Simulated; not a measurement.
Basis-set extrapolation for CH₈O₂Si₂, SMILES `C[SiH](O)[SiH2]O` (PBE0-D4/def2-TZVP geometry, frozen core, the Gaussian-basis code of the program). Multiplicity 1, RHF reference.

```tsv
	def2-TZVPP	def2-QZVPP
HF	-770.328186	-770.355878
MP2 correlation	-0.907777	-0.978105
CCSD(T) correlation	-0.990818	not run
```

Energies in hartree. Use E(X) = E(∞) + A·exp(−7.88·√X) for Hartree–Fock and E(X) = E(∞) + B·X^(−2.97) for correlation, with X = 3 and 4, and add CCSD(T) minus MP2 of the smaller set to the MP2 limit.

What is the CCSD(T) energy at the basis-set limit?

HF limit: -770.355878 + (-0.027692) × 0.13774 = -770.35969. MP2 limit: -0.978105 + (-0.070328) × 0.74074 = -1.03020. Higher-order term: -0.990818 − (-0.907777) = -0.08304. Total: -771.47293 hartree, 404.1 kJ/mol below CCSD(T)/def2-TZVPP.

Wall times of runs on this molecule (13 atoms): PBE0-D4/def2-TZVPP single point, 3.9 s; CCSD(T)/def2-TZVPP single point, 4.4 min. They ran on 4 threads of Arm Neoverse V2. The hosts were shared with other jobs. The program was a development build.
